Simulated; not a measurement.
Values are calculated unless marked as measured or tabulated.
Question: These are the eigenvalues of the occupied orbitals of an atom or ion with whole-number occupations (Ry). Level of theory: scalar-relativistic Kohn-Sham, exchange-only LDA, spin-polarised, spherical densities, point nucleus (a radial shooting solver on a logarithmic mesh with Libxc functionals).

orbital  eigenvalue
1s up     -11630.63
1s down   -11630.62
2s up     -2511.555
2s down   -2511.291
2p up     -2044.349
2p down   -2044.106
3s up     -862.1941
3s down   -862.0020
3p up     -734.4498
3p down   -734.2383
3d up     -647.2411
3d down   -646.9783
4s up     -408.0932
4s down   -407.3946
4p up     -361.3676
4p down   -360.6755
4d up     -326.6961

Which element is it, and in what charge state? The configuration may be excited. Open shells, if any, are filled with parallel spins first.

Answer: Z = 103, lawrencium, charge +65: Lr65+ in [Kr] 4d2. The list shows which subshells hold electrons but not how many an open one holds; the 1s level, -5815.3 hartree, gives Z - s = 107.8 by -(Z - s)^2/2, which with screening and relativity narrows Z to a few neighbours, and the depths of the outer levels then fix element, charge and occupations together.

The calculation behind this took 0.21 s of wall time on one thread (processor not recorded).
